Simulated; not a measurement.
Exchange energies: the exact (Fock) value of the Kohn-Sham orbitals and density-functional approximations, in hartree. Species: Sb [Kr] 4d10 5s2 5p3; Cn [Rn] 5f14 6d10 7s2; Bi3+ [Hg]. Method: non-relativistic Kohn-Sham, exchange-only B88, spin-polarised, spherical densities, point nucleus; computed with a radial shooting solver on a logarithmic mesh with Libxc functionals. Every spin shell is full or empty, so the densities are truly spherical. Functionals are evaluated on that one density, not self-consistently.

exact: Sb -163.713; Cn -595.205; Bi3+ -365.324
LDA: Sb -155.82; Cn -575.67; Bi3+ -351.61
PBEsol: Sb -160.02; Cn -585.74; Bi3+ -358.82
revPBE: Sb -163.23; Cn -593.49; Bi3+ -364.35
OPTX: Sb -165.75; Cn -608.59; Bi3+ -372.37
SOGGA: Sb -160.00; Cn -585.71; Bi3+ -358.79
G96: Sb -164.27; Cn -597.90; Bi3+ -366.99
r2SCAN: Sb -163.54; Cn -593.58; Bi3+ -364.62
MVS: Sb -163.83; Cn -595.22; Bi3+ -365.57

Timing: 3 timed runs behind this needed 0.31 to 0.53 s of wall time each, on one thread (processor not recorded).
